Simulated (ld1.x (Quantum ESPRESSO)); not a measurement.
**u(r) = r·R(r): atom against pseudo-atom (Cm (Z = 96))**

Columns: radius, all-electron u(r) and pseudo u(r) of the 5f shell (level -13.42 eV) of curium in the configuration [Rn] 5f7 6d1 7s1 7p0; LDA (PZ), scalar-relativistic, TM scheme, ld1.x (Quantum ESPRESSO) 7.5.

```tsv
r (bohr)	all-electron	pseudo
0.168	0.4435	-0.0157
0.335	0.2475	-0.1798
0.503	-0.3815	-0.5317
0.670	-0.7980	-0.8369
0.838	-0.9582	-0.9640
1.005	-0.9595	-0.9596
1.172	-0.8864	-0.8864
1.340	-0.7855	-0.7855
1.508	-0.6812	-0.6812
1.675	-0.5844	-0.5844
1.842	-0.4984	-0.4984
2.010	-0.4235	-0.4235
2.178	-0.3595	-0.3595
2.345	-0.3055	-0.3055
2.512	-0.2597	-0.2597
2.680	-0.2208	-0.2208
2.848	-0.1880	-0.1880
3.015	-0.1604	-0.1604
3.182	-0.1370	-0.1370
3.350	-0.1170	-0.1170
3.518	-0.1000	-0.1000
3.685	-0.0856	-0.0856
3.852	-0.0733	-0.0733
4.020	-0.0628	-0.0628
4.188	-0.0538	-0.0538
4.355	-0.0462	-0.0462
```

(1) How many radial nodes do the two functions have?

(2) At about which radius was the pseudo-wave matched?

(3) Where does each function peak?

(4) Is the pseudo-wave norm-conserving?

Results:

(1) The all-electron 5f function has n − l − 1 = 1; the pseudo-wave has 0, since the states of the same l below it are removed with the core.

(2) 1.10 bohr, where the columns begin to agree (steps of 0.17 bohr).

(3) Outermost all-electron maximum near 1.00 bohr, pseudo maximum near 0.84 bohr (to the table’s step).

(4) Yes: the TM scheme keeps the norm inside the radius equal to the all-electron one, which fixes the energy derivative of the logarithmic derivative at the level.

The run behind this took 4 s (wall time) on one thread (processor not recorded).
